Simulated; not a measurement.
Computed with an electronic-structure code.

A structure relaxed at PBE0-D4/def2-TZVP, charge 0, multiplicity 1:

```xyz
6

N    -0.6801    2.3199   -0.3846
C    -0.3324    1.2393   -0.1909
Si    0.2514   -0.4808    0.1327
Cl   -1.1773   -1.7736   -0.5203
H     0.4379   -0.6243    1.5886
H     1.5006   -0.6805   -0.6254
```

(1) Give its formula and SMILES.

(2) Point group (tolerance 0.08 Å, 0.16 Å for H)?

(3) Summarise the bond lengths by kind.

## Answers

(1) CH2ClNSi, `N#C[SiH2]Cl`.

(2) Cs.

(3) 1 × C–N 1.152 Å; 1 × C–Si 1.845 Å; 1 × Cl–Si 2.034 Å; 2 × H–Si 1.475 Å.

Wall times of runs on this molecule (6 atoms): PBE0-D4/def2-TZVP relaxation, 15 s; PBE0-D4/def2-TZVP vibrational analysis, 52 s. They ran on 2 threads (processor not recorded). The program was a development build.
